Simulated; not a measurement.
Gas-phase electronic energies from the program, PBE0-D4/def2-TZVP geometries. CBS: MP2 limit from def2 TZ/QZ plus the TZ coupled-cluster correction, frozen cores. This one scheme is used for every species. Functionals use def2-TZVPP. B3LYP here is the variant with VWN-RPA as its local correlation; programs differ in this. Triplets are unrestricted, without spin–orbit coupling.

`CN1[SiH2]C1F` → `[CH2]` (triplet) + `FC1N[SiH2]1`  (formal loss of a carbene)

```json
{"level": "B3LYP", "ΔE (kJ/mol)": "400.0"}
{"level": "MP2/def2-QZVPP", "ΔE (kJ/mol)": "421.1"}
```

(1) What does CCSD(T)/CBS give? (An estimate is asked.)

Largest T1 diagnostic among the species: 0.013.

## Answers

(1) The program gave: +412.3 kJ/mol. The listed levels differ from it by -12.3, 8.8 kJ/mol.

The D4 term adds +10.7 kJ/mol with B3LYP and +5.9 kJ/mol with PBE0; it sums over pairs of atoms, weighted by their polarisabilities, and B3LYP, whose exchange is more repulsive, gets the larger term. From PBE to PBE0 (25 % exact exchange), in def2-TZVPP and without D4, ΔE moves by −9.1 kJ/mol.

CCSD(T)/CBS has its own doubt, a few kJ/mol and more with outer-core shells, so smaller differences from it don't rank the levels.

Wall-clock times of runs on species here (3 to 11 atoms): PBE0-D4/def2-TZVPP single point (3 runs), 0.5 to 3.7 s each; CCSD(T)/def2-TZVPP single point (3 runs), 1 s to 2.8 min each. They ran on 2 to 4 threads of AMD EPYC 7R13 or Arm Neoverse V1. The hosts were shared, and the program was a development build.
